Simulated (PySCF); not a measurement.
An unknown is described by computed data only.

Formula: C5H9N2S; charge +1.

| Item | Value |
| --- | --- |
| UV, strongest line | among the 8 lowest singlet transitions: S3 at 6.06 eV (205 nm, f = 0.142) [TDDFT wB97X-D/def2-SVPD] |
| Triplet | lowest triplet excitation (Tamm–Dancoff): 3.76 eV [TDA wB97X-D/def2-SVPD] |
| NMR, other nuclei | isotropic shieldings of nuclei other than C and H, by class: 65 (1 N), 71 (1 N), 494 (1 S) ppm [GIAO PBE0/pcSseg-1] |
| 13C NMR | chemical shifts (computed TMS as zero) by class: 139.9 (1 C), 132.2 (1 C), 131.8 (1 C), 19.1 (1 C), 13.5 (1 C) ppm [GIAO PBE0/pcSseg-1] |
| Polarisability | 87.1 au [wB97X-D/def2-SVPD] |
| Rotational structure | rotational constants A, B, C: 2.897, 1.434, 0.980 GHz [GFN2-xTB] |

The electronic properties come from PySCF, for the isolated species, density fitting. Levels stand in brackets. Geometry: GFN2-xTB, one conformer, isolated ion. NMR values are class means; diastereotopic atoms form classes of their own.

Q: Give a SMILES that accounts for the data.

A: Numbering: `[CH3:1][S:2][c:3]1[nH+:4][cH:5][nH:6][c:7]1[CH3:8]`. 5 carbons fall into 5 classes; from least to most shielded: substituted aromatic carbon [C3] (139.9 ppm), substituted aromatic carbon [C7] (132.2 ppm), aromatic CH next to a ring nitrogen [C5] (131.8 ppm), S-methyl carbon [C1] (19.1 ppm), benzylic-type carbon [C8] (13.5 ppm). The other shieldings belong to: 65 ppm, ring nitrogen [N6]; 71 ppm, three-coordinate ring nitrogen [N4]; 494 ppm, sulfide sulfur [S2]. The optimised geometry has point group C1 and is an asymmetric top. Structure: `CSc1[nH+]c[nH]c1C`. Computed isomers that give other values at the same levels: `CCc1csn[n+]1C` (13C chemical shifts (computed TMS as zero) by class: 167.8 (1 C), 158.7 (1 C), 43.9 (1 C), 24.4 (1 C), 17.2 (1 C) ppm); `CCc1nsc[n+]1C` (13C chemical shifts (computed TMS as zero) by class: 189.1 (1 C), 176.0 (1 C), 37.8 (1 C), 27.2 (1 C), 16.0 (1 C) ppm); `CSCc1c[nH+]c[nH]1` (13C chemical shifts (computed TMS as zero) by class: 145.6 (1 C), 136.3 (1 C), 120.2 (1 C), 34.0 (1 C), 20.9 (1 C) ppm). The assignments are read from this structure; whether some other isomer fits the data as well wasn't checked.

Shape of the structure used: `[CH3:1][S:2][c:3]1[nH+:4][cH:5][nH:6][c:7]1[CH3:8]`: C1–S2–C3–N4 -163°.

Wall time of the runs with 17 atoms in the input: PBE0/pcSseg-1 NMR shielding (4 runs), 29 to 32 s each; TDDFT wB97X-D/def2-SVPD, 57 s. They ran on one thread of Intel Xeon Platinum 8581C. The times give a sense of scale, and aren't a controlled comparison. The hosts were shared, so the times are rough.
